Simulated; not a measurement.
Species: Tl+. Configuration: [Hg]. Method: scalar-relativistic Kohn-Sham, LB94 model potential, spin-polarised, spherical densities, finite nucleus; Fermi nuclear charge, rms radius 5.4759 fm; computed with a radial shooting solver on a logarithmic mesh with Libxc functionals.

Unscreened Slater integrals over Kohn-Sham orbitals (cm^-1). They are taken over the spin-up orbitals. Empty in this configuration: 6p.

\begin{tabular}{lr}
integral & value \\ \hline
F0(6s,6s) & 85521 \\
F0(6s,5d) & 101080 \\
G2(6s,5d) & 23102 \\
F0(6s,5p) & 106020 \\
G1(6s,5p) & 7939.9 \\
F0(6s,4f) & 112440 \\
G3(6s,4f) & 3034.0 \\
F0(6s,6p) & 72876 \\
G1(6s,6p) & 44048 \\
F0(5d,5d) & 144780 \\
F2(5d,5d) & 74831 \\
F4(5d,5d) & 49587 \\
F0(5d,5p) & 164640 \\
F2(5d,5p) & 81497 \\
G1(5d,5p) & 98481 \\
G3(5d,5p) & 60966 \\
F0(5d,4f) & 188270 \\
F2(5d,4f) & 43952 \\
F4(5d,4f) & 20370 \\
G1(5d,4f) & 13256 \\
G3(5d,4f) & 12964 \\
G5(5d,4f) & 10514 \\
F0(5d,6p) & 80500 \\
F2(5d,6p) & 24961 \\
G1(5d,6p) & 10894 \\
G3(5d,6p) & 8799.8 \\
F0(5p,5p) & 196720 \\
F2(5p,5p) & 105640 \\
F0(5p,4f) & 243290 \\
F2(5p,4f) & 75107 \\
G2(5p,4f) & 26760 \\
G4(5p,4f) & 23181 \\
F0(5p,6p) & 82937 \\
F2(5p,6p) & 17773 \\
G0(5p,6p) & 2992.6 \\
G2(5p,6p) & 3988.1 \\
F0(4f,4f) & 430360 \\
F2(4f,4f) & 215660 \\
F4(4f,4f) & 137760 \\
F6(4f,4f) & 99840 \\
F0(4f,6p) & 86373 \\
F2(4f,6p) & 7753.0 \\
G2(4f,6p) & 1716.4 \\
G4(4f,6p) & 1607.6 \\
F0(6p,6p) & 65232 \\
F2(6p,6p) & 35387 \\
\end{tabular}

Timing: the run behind this took 7.5 s (wall time) on one thread (processor not recorded).
